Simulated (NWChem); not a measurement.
```csv
,SMILES,formula,geometry optimised at
A,[AlH2][Br],AlH2Br,PBE0/def2-SVP
B,OCC[SiH2]F,C2H7FOSi,PBE0/def2-SVP
C,O[SiH2][SiH](F)F,Si2H4OF2,PBE0/def2-SVP
D,SBS,BH3S2,B3LYP/6-31G* (spherical d)
```

**Question.** Rank by dipole moment, lowest first, as NWChem gives it at PBE/6-31G*. Flexible species stand in one conformer each, which need not be the lowest.

**Answer.** C (1.03 D), A (1.32 D), D (1.78 D), B (2.48 D)
